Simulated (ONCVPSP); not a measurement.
**Scattering properties, ONCV potential for cadmium**

Cd, optimised norm-conserving Vanderbilt (ONCV), made with ONCVPSP 4.0.1 (PBE, scalar-relativistic). Core [Ar] 3d10, reference 4s2 4p6 4d10 5s1 (charge +1). Waves: 4s+5s: rc 1.20 bohr, ncon 4, nbas 7, qcut 8.4 1/bohr, 2 projectors; 4p: rc 1.25 bohr, ncon 4, nbas 7, qcut 13.1 1/bohr, 2 projectors, debl 1.5 Ha; 4d: rc 1.05 bohr, ncon 4, nbas 7, qcut 9.1 1/bohr, 2 projectors, debl 0.6 Ha. Local part: polynomial inside 0.90 bohr (lpopt 5, dvloc0 0 Ha). Core correction: Teter function, fcfact 5.75, rcfact 1.7.

In the p channel the program set the typed energies aside and used -2.786, 0.250 Ha. In the d channel the program set the typed energies aside and used -0.754, 0.250 Ha.

The phase is arctan(r·R′/R) of the radial function R(r), unwrapped; energies in Ha, scanned from -6 to 5 Ha. A pole is an energy at which the radial function vanishes at the test radius. The pseudo phase is shifted by a multiple of π to meet the all-electron one at the reference energy, and phase errors are pseudo minus all-electron; the curves can meet again beyond the range given. Levels narrower than the energy grid can be missing from the lists of poles.

Problem. For each channel, where are the poles, and over which energies does the pseudopotential scatter like the atom?

Solution.

```
channel  radius (bohr)  reference energy (Ha)  poles, all-electron  poles, pseudo  unbroken range about the reference energy with phases within 0.05 rad  phase error 1 Ha above the reference energy (rad)
      s           1.22                  -0.48                -2.50          -2.50                                                              below 4.5                                             -0.000
      p           1.27                  -2.79                -1.04          -1.04                                                        the whole range                                             -0.000
      d           1.06                  -0.75                 4.52           4.50                                                        the whole range                                             +0.000
```

Phases in the p channel:

```json
{"E (Ha)": "-5.96", "all-electron": "1.023", "pseudo": "1.023"}
{"E (Ha)": "-5.68", "all-electron": "0.962", "pseudo": "0.962"}
{"E (Ha)": "-5.40", "all-electron": "0.883", "pseudo": "0.882"}
{"E (Ha)": "-5.12", "all-electron": "0.774", "pseudo": "0.774"}
{"E (Ha)": "-4.84", "all-electron": "0.621", "pseudo": "0.621"}
{"E (Ha)": "-4.56", "all-electron": "0.402", "pseudo": "0.402"}
{"E (Ha)": "-4.28", "all-electron": "0.099", "pseudo": "0.098"}
{"E (Ha)": "-4.00", "all-electron": "-0.267", "pseudo": "-0.267"}
{"E (Ha)": "-3.72", "all-electron": "-0.614", "pseudo": "-0.615"}
{"E (Ha)": "-3.44", "all-electron": "-0.883", "pseudo": "-0.883"}
{"E (Ha)": "-3.16", "all-electron": "-1.073", "pseudo": "-1.073"}
{"E (Ha)": "-2.88", "all-electron": "-1.207", "pseudo": "-1.207"}
{"E (Ha)": "-2.60", "all-electron": "-1.304", "pseudo": "-1.304"}
{"E (Ha)": "-2.32", "all-electron": "-1.378", "pseudo": "-1.378"}
{"E (Ha)": "-2.04", "all-electron": "-1.435", "pseudo": "-1.435"}
{"E (Ha)": "-1.76", "all-electron": "-1.482", "pseudo": "-1.482"}
{"E (Ha)": "-1.48", "all-electron": "-1.520", "pseudo": "-1.520"}
{"E (Ha)": "-1.20", "all-electron": "-1.554", "pseudo": "-1.554"}
{"E (Ha)": "-0.92", "all-electron": "-1.583", "pseudo": "-1.583"}
{"E (Ha)": "-0.64", "all-electron": "-1.610", "pseudo": "-1.610"}
{"E (Ha)": "-0.36", "all-electron": "-1.635", "pseudo": "-1.635"}
{"E (Ha)": "-0.08", "all-electron": "-1.659", "pseudo": "-1.659"}
{"E (Ha)": "0.20", "all-electron": "-1.681", "pseudo": "-1.681"}
{"E (Ha)": "0.48", "all-electron": "-1.704", "pseudo": "-1.704"}
{"E (Ha)": "0.76", "all-electron": "-1.726", "pseudo": "-1.726"}
{"E (Ha)": "1.04", "all-electron": "-1.749", "pseudo": "-1.749"}
{"E (Ha)": "1.32", "all-electron": "-1.774", "pseudo": "-1.774"}
{"E (Ha)": "1.60", "all-electron": "-1.799", "pseudo": "-1.799"}
{"E (Ha)": "1.88", "all-electron": "-1.827", "pseudo": "-1.827"}
{"E (Ha)": "2.16", "all-electron": "-1.858", "pseudo": "-1.858"}
{"E (Ha)": "2.44", "all-electron": "-1.893", "pseudo": "-1.893"}
{"E (Ha)": "2.72", "all-electron": "-1.933", "pseudo": "-1.933"}
{"E (Ha)": "3.00", "all-electron": "-1.979", "pseudo": "-1.980"}
{"E (Ha)": "3.28", "all-electron": "-2.035", "pseudo": "-2.036"}
{"E (Ha)": "3.56", "all-electron": "-2.103", "pseudo": "-2.105"}
{"E (Ha)": "3.84", "all-electron": "-2.189", "pseudo": "-2.191"}
{"E (Ha)": "4.12", "all-electron": "-2.298", "pseudo": "-2.302"}
{"E (Ha)": "4.40", "all-electron": "-2.440", "pseudo": "-2.446"}
{"E (Ha)": "4.68", "all-electron": "-2.625", "pseudo": "-2.634"}
{"E (Ha)": "4.96", "all-electron": "-2.856", "pseudo": "-2.870"}
```

Timing: the ONCVPSP run behind this needed 4.4 s of wall time on one thread (processor not recorded).
